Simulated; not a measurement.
`[CH3][Ge]([CH3])([CH3])[Ge]([CH3])([CH3])[Ge]([CH3])([CH3])[CH3]` with charge +1. Charge 1, multiplicity 2. Geometry r2SCAN-D4/def2-SVP, that of the neutral singlet; atoms count from 1.

| atom | x (Å) | y (Å) | z (Å) |
| --- | --- | --- | --- |
| C1 | 1.327 | 0.808 | -2.415 |
| Ge2 | -0.494 | 0.990 | -1.697 |
| C3 | -1.653 | -0.302 | -2.620 |
| C4 | -1.138 | 2.803 | -2.109 |
| Ge5 | -0.510 | 0.578 | 0.698 |
| C6 | 0.201 | 2.154 | 1.652 |
| C7 | -2.365 | 0.300 | 1.314 |
| Ge8 | 0.834 | -1.376 | 1.231 |
| C9 | 0.459 | -2.836 | -0.033 |
| C10 | 0.453 | -2.025 | 3.048 |
| C11 | 2.748 | -0.940 | 1.118 |
| H12 | 1.337 | 1.030 | -3.495 |
| H13 | 1.704 | -0.217 | -2.273 |
| H14 | 2.023 | 1.501 | -1.916 |
| H15 | -1.322 | -1.335 | -2.431 |
| H16 | -2.696 | -0.209 | -2.279 |
| H17 | -1.630 | -0.126 | -3.708 |
| H18 | -2.167 | 2.950 | -1.746 |
| H19 | -0.496 | 3.565 | -1.639 |
| H20 | -1.130 | 2.971 | -3.198 |
| H21 | 1.236 | 2.369 | 1.344 |
| H22 | -0.415 | 3.042 | 1.437 |
| H23 | 0.193 | 1.984 | 2.740 |
| H24 | -2.818 | -0.575 | 0.823 |
| H25 | -2.984 | 1.182 | 1.087 |
| H26 | -2.386 | 0.134 | 2.403 |
| H27 | 0.727 | -2.544 | -1.061 |
| H28 | 1.044 | -3.731 | 0.232 |
| H29 | -0.608 | -3.107 | -0.021 |
| H30 | 0.670 | -1.249 | 3.799 |
| H31 | 1.075 | -2.907 | 3.275 |
| H32 | -0.604 | -2.314 | 3.149 |
| H33 | 3.014 | -0.586 | 0.109 |
| H34 | 3.356 | -1.832 | 1.342 |
| H35 | 3.015 | -0.152 | 1.839 |

Q: Estimate the Mulliken populations of the heavy atoms from the PBE0/def2-SVP orbitals of the program.

A: 
```
atom  charge (e)  spin (α − β)
  C1       -0.31          0.01
 Ge2        0.33          0.19
  C3       -0.29          0.02
  C4       -0.28          0.07
 Ge5        0.21          0.34
  C6       -0.30         -0.02
  C7       -0.30         -0.02
 Ge8        0.33          0.19
  C9       -0.31          0.01
 C10       -0.28          0.07
 C11       -0.29          0.02
```
Mulliken values depend strongly on the basis.

Q: Where does the spin sit?

A: Summed by element: C 0.16, Ge 0.73, H 0.11, of 1 unpaired in all. Largest on single atoms: Ge5 0.34, Ge8 0.19, Ge2 0.19.

Q: And the Mayer bond orders between heavy atoms (over 0.3)?

A: C1–Ge2 1.03 (1.97 Å); Ge2–C3 1.03 (1.97 Å); Ge2–C4 1.03 (1.97 Å); Ge2–Ge5 0.73 (2.43 Å); Ge5–C6 1.07 (1.97 Å); Ge5–C7 1.07 (1.97 Å); Ge5–Ge8 0.72 (2.43 Å); Ge8–C9 1.03 (1.97 Å); Ge8–C10 1.03 (1.97 Å); Ge8–C11 1.03 (1.97 Å).
